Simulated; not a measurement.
`c1sc(-c2sc(-c3sc(-c4sc(-c5sc(-c6sc(-c7scc8c7OCCO8)c7c6OCCO7)c6c5OCCO6)c5c4OCCO5)c4c3OCCO4)c3c2OCCO3)c2c1OCCO2` with charge +1. Total charge 1; doublet. Geometry r2SCAN-D4/def2-SVP, that of the neutral singlet; atoms count from 1.

Cartesian coordinates in Å:
```
C 5.191 9.488 2.566
S 3.800 8.467 2.611
C 3.570 8.554 0.880
C 2.504 7.847 0.220
S 2.041 6.228 0.693
C 0.817 6.116 -0.553
C -0.002 4.946 -0.700
S 0.651 3.338 -0.480
C -0.893 2.568 -0.779
C -1.037 1.145 -0.694
S -0.106 0.220 0.469
C -0.777 -1.306 -0.076
C -0.401 -2.562 0.489
S -1.065 -4.092 -0.055
C -0.124 -5.012 1.105
C -0.251 -6.437 1.189
S -1.789 -7.224 0.887
C -1.117 -8.824 1.129
C -1.903 -10.018 1.026
S -1.248 -11.619 1.315
C -2.771 -12.384 1.025
C -3.745 -11.461 0.721
C -3.254 -10.122 0.722
O -4.044 -9.047 0.451
C -5.430 -9.366 0.547
C -5.726 -10.670 -0.169
O -5.046 -11.757 0.451
C 0.231 -8.718 1.448
C 0.724 -7.386 1.473
O 2.033 -7.100 1.693
C 2.865 -8.247 1.563
C 2.262 -9.435 2.287
O 1.020 -9.800 1.690
C 0.673 -4.159 1.860
C 0.523 -2.793 1.503
O 1.204 -1.791 2.122
C 2.296 -2.281 2.895
C 1.860 -3.477 3.720
O 1.476 -4.559 2.879
C -1.695 -1.070 -1.094
C -1.836 0.297 -1.452
O -2.631 0.702 -2.476
C -3.013 -0.379 -3.320
C -3.461 -1.572 -2.499
O -2.378 -2.069 -1.717
C -1.851 3.532 -1.069
C -1.350 4.866 -1.025
O -2.150 5.949 -1.200
C -3.393 5.606 -1.800
C -3.996 4.394 -1.116
O -3.163 3.253 -1.287
C 0.794 7.287 -1.298
C 1.725 8.268 -0.846
O 1.809 9.502 -1.405
C 1.230 9.542 -2.704
C -0.128 8.866 -2.707
O -0.005 7.487 -2.377
C 4.547 9.362 0.317
C 5.459 9.899 1.281
O 6.497 10.706 0.930
C 6.360 11.211 -0.394
C 5.960 10.105 -1.350
O 4.676 9.590 -1.016
H 5.741 9.741 3.471
H -2.879 -13.465 1.086
H -5.978 -8.531 0.087
H -5.722 -9.446 1.612
H -5.418 -10.589 -1.230
H -6.800 -10.904 -0.127
H 3.002 -8.494 0.493
H 3.840 -7.979 1.995
H 2.916 -10.316 2.216
H 2.104 -9.186 3.353
H 2.622 -1.452 3.539
H 3.128 -2.569 2.225
H 1.014 -3.189 4.374
H 2.687 -3.843 4.346
H -2.163 -0.670 -3.967
H -3.832 -0.008 -3.953
H -4.297 -1.280 -1.836
H -3.786 -2.399 -3.147
H -4.047 6.484 -1.692
H -3.245 5.397 -2.877
H -4.129 4.604 -0.037
H -4.972 4.140 -1.554
H 1.139 10.604 -2.976
H 1.902 9.042 -3.428
H -0.586 8.911 -3.706
H -0.798 9.365 -1.981
H 7.335 11.638 -0.671
H 5.598 12.015 -0.414
H 5.890 10.483 -2.381
H 6.712 9.293 -1.317
```

Single mean-field runs in def2-SVP are fitted with def2-universal-jkfit.

Question: Estimate the Mulliken populations of the heavy atoms from the PBE0/def2-SVP orbitals of the program.

Answer: 
```csv
atom,charge (e),spin (α − β)
C1,-0.15,0.04
S2,0.14,0.00
C3,-0.21,-0.01
C4,-0.17,0.08
S5,0.18,-0.01
C6,-0.19,0.01
C7,-0.17,0.11
S8,0.19,-0.01
C9,-0.18,0.03
C10,-0.16,0.12
S11,0.21,-0.03
C12,-0.12,0.07
C13,-0.12,0.07
S14,0.21,-0.03
C15,-0.17,0.13
C16,-0.19,0.03
S17,0.20,-0.02
C18,-0.11,0.12
C19,-0.16,-0.02
S20,0.18,-0.01
C21,-0.15,0.09
C22,0.20,-0.03
C23,0.15,0.06
O24,-0.35,0.01
C25,0.13,0.00
C26,0.13,0.00
O27,-0.34,0.00
C28,0.12,-0.03
C29,0.24,0.05
O30,-0.33,0.01
C31,0.12,0.00
C32,0.13,0.00
O33,-0.35,0.00
C34,0.24,-0.01
C35,0.13,0.03
O36,-0.35,0.01
C37,0.13,0.00
C38,0.12,0.00
O39,-0.32,0.01
C40,0.13,0.03
C41,0.24,-0.01
O42,-0.32,0.01
C43,0.12,0.00
C44,0.13,0.00
O45,-0.35,0.01
C46,0.21,0.04
C47,0.20,-0.02
O48,-0.33,0.00
C49,0.13,0.00
C50,0.12,0.00
O51,-0.33,0.01
C52,0.21,0.04
C53,0.20,-0.02
O54,-0.33,0.00
C55,0.13,0.00
C56,0.13,0.00
O57,-0.33,0.01
C58,0.23,0.02
C59,0.17,-0.01
O60,-0.34,0.00
C61,0.13,0.00
C62,0.13,0.00
O63,-0.33,0.01
```
Mulliken values depend strongly on the basis.

Question: Where does the spin sit?

Answer: Summed by element: C 0.98, S -0.09, O 0.10, H 0.01, of 1 unpaired in all. Largest on single atoms: C15 0.13, C10 0.12, C18 0.12.

Question: And the Mayer bond orders between heavy atoms (over 0.3, the first 40 of 76)?

Answer: C1–S2 1.13 (1.73 Å); C1–C59 1.52 (1.38 Å); S2–C3 1.13 (1.75 Å); C3–C4 1.11 (1.44 Å); C3–C58 1.47 (1.39 Å); C4–S5 1.12 (1.75 Å); C4–C53 1.48 (1.39 Å); S5–C6 1.09 (1.75 Å); C6–C7 1.14 (1.44 Å); C6–C52 1.46 (1.39 Å); C7–S8 1.11 (1.75 Å); C7–C47 1.46 (1.39 Å); S8–C9 1.09 (1.75 Å); C9–C10 1.18 (1.43 Å); C9–C46 1.43 (1.39 Å); C10–S11 1.09 (1.75 Å); C10–C41 1.41 (1.39 Å); S11–C12 1.09 (1.75 Å); C12–C13 1.31 (1.43 Å); C12–C40 1.37 (1.39 Å); C13–S14 1.08 (1.75 Å); C13–C35 1.37 (1.39 Å); S14–C15 1.09 (1.75 Å); C15–C16 1.18 (1.43 Å); C15–C34 1.41 (1.39 Å); C16–S17 1.08 (1.75 Å); C16–C29 1.42 (1.39 Å); S17–C18 1.11 (1.75 Å); C18–C19 1.26 (1.43 Å); C18–C28 1.42 (1.39 Å); C19–S20 1.12 (1.75 Å); C19–C23 1.40 (1.39 Å); S20–C21 1.14 (1.73 Å); C21–C22 1.50 (1.38 Å); C22–C23 1.20 (1.43 Å); C22–O27 1.10 (1.36 Å); C23–O24 1.12 (1.36 Å); O24–C25 0.91 (1.43 Å); C25–C26 1.07 (1.52 Å); C26–O27 0.93 (1.42 Å).
